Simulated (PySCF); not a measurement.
## MP2, SCS-MP2 and SOS-MP2 from spin components

System: C2H6Cl2Si, singlet, at a GFN2-xTB geometry. Level: MP2/STO-3G in PySCF. Sums are taken with unrounded values, so a last digit can differ.

Here is a job for PySCF.
```python
from pyscf import gto, scf, mp

mol = gto.Mole()
mol.atom = '''
    C     1.39412504   -1.53470091   -0.23312337
    Si   -0.02280346   -0.29923318    0.05226009
    C    -1.59822436   -1.14354604    0.70087042
    Cl    0.58008648    1.10144890    1.39720879
    Cl   -0.44748036    0.63864468   -1.70111043
    H     1.11693539   -2.29088516   -0.96147875
    H     2.28529446   -1.03451143   -0.60339701
    H     1.66362802   -2.04466112    0.68690871
    H    -2.39633076   -0.42253728    0.85786579
    H    -1.96333966   -1.88823681   -0.00004098
    H    -1.41664703   -1.64201277    1.64834648
'''
mol.basis = 'sto-3g'
mol.verbose = 4
mol.build()

mf = scf.RHF(mol)
mf.kernel()

pt = mp.MP2(mf)
pt.kernel()
print('E(MP2) = %.10f' % pt.e_tot)
```

It gave an SCF energy of -1273.227116 Eh, a same-spin correlation energy of -0.017332 Eh and an opposite-spin one of -0.134528 Eh.

Task: Work out the MP2, SCS-MP2 (6/5 and 1/3) and SOS-MP2 (1.3 and 0) correlation and total energies.

Result: MP2: -0.134528 + (-0.017332) = -0.151860 Eh, total -1273.378976 Eh, as the program printed. SCS-MP2: 1.2 × (-0.134528) + (-0.017332)/3 = -0.167211 Eh, total -1273.394327 Eh. SOS-MP2: 1.3 × (-0.134528) = -0.174886 Eh, total -1273.402002 Eh. Opposite spins carry 89 % of the MP2 correlation; same-spin pairs are already kept apart by exchange.
